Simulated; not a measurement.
Saddle point of CH$_{8}$AlNO, closed shell (CH₆AlNO ([CH3][Al]([NH2])[OH]) + H₂ → CH₆AlN ([CH3][AlH][NH2]) + H₂O (still joined by a long Al–O bond); bonds formed: Al1–H6, O2–H5; bonds broken: H5–H6; bonds weakened to dative contacts: Al1–O2), PBE0-D4/def2-TZVP structure:

Al1  (-0.119, 0.249, -0.096)
O2  (1.566, 1.086, -0.109)
C3  (-0.168, -1.454, 0.849)
N4  (-1.005, 0.491, -1.611)
H5  (0.827, 1.600, 0.675)
H6  (-0.210, 1.631, 1.025)
H7  (2.331, 0.658, 0.284)
H8  (0.291, -1.390, 1.840)
H9  (0.362, -2.234, 0.292)
H10  (-1.194, -1.808, 0.993)
H11  (-1.700, -0.147, -1.962)
H12  (-0.981, 1.320, -2.181)
(Å)

Energies are electronic, without zero-point energy. Barriers and step energies count from the start structure reached by relaxing down the imaginary mode; all methods use the PBE0-D4 structures, on which another method's saddle can fall below an end. Program: an electronic-structure code. Basis: def2-TZVPP, with def2-QZVPP for the basis limit. Cores are frozen in the correlated methods. B3LYP uses VWN-RPA correlation. Extrapolation: Hartree–Fock as exp(−7.88 √X), correlation as X^−2.97.

| method | barrier (kcal/mol) | step energy (kcal/mol) |
| --- | --- | --- |
| SPW92 | 14.82 | 9.70 |
| PBE-D4 | 22.21 | 13.68 |
| BLYP-D4 | 26.70 | 16.66 |
| r2SCAN-D4 | 24.07 | 14.44 |
| B97M-V | 24.88 | 11.15 |
| PBE0-D4 | 23.94 | 12.36 |
| B3LYP-D4 | 27.50 | 15.25 |
| r2SCAN0-D4 | 25.39 | 13.24 |
| BHLYP-D4 | 29.68 | 13.77 |
| CAM-B3LYP-D4 | ? | 14.16 |
| wB97X-V | ? | 13.26 |
| wB97M-V | 27.42 | 13.48 |
| B2PLYP | ? | 15.33 |
| PBE-QIDH | 26.29 | 12.70 |
| RPA on PBE | 28.37 | 13.78 |
| HF | 36.91 | 13.41 |
| MP2 | 28.65 | 15.32 |
| CCSD | 29.72 | 13.52 |
| CCSD(T) | 28.49 | 13.72 |

(1) Fill in the withheld barriers. (To be estimated.)

The T1 diagnostic stays at or below 0.012.

## Answers

(1) Computed: wB97X-V 27.20; B2PLYP 28.42; CAM-B3LYP-D4 27.11 kcal/mol. Each is the energy of the saddle less that of the start structure, by the same method.

For comparison, the barrier by CCSD(T) at an estimated basis limit (MP2 extrapolated from triple and quadruple zeta, plus CCSD(T) − MP2 in triple zeta) is 28.82 kcal/mol.

Labels in which every atom is bracketed show which atoms are joined, not bond orders.

For scale, one of the runs: CCSD(T)/def2-TZVPP, 247 basis functions, launched by `dft run in.yaml --threads 4 --pin off --events-out ev --progress --plain --max-ram 9574MiB`. Hardware: 4 CPU threads of an Arm Neoverse V2, shared host. Wall time 100 s; peak host memory 5.1 GiB.
